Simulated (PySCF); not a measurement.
BH2F, SMILES FB. Heavy atoms are numbered as in [BH2:1][F:4]. Hydrogens are named by the atom that carries them.

Geometry: PBE0-D3(BJ)/def2-TZVPD.

These are M06-2X/def2-TZVPD in PySCF values and carry that method's errors.

Mulliken values depend strongly on the basis, most of all with diffuse functions as here. Atomic charges (e), one atom of each kind:

```csv
atom,IAO,Mulliken
B1 (BH2),0.35,0.26
H on B1,-0.02,0.02
F4,-0.32,-0.30
```
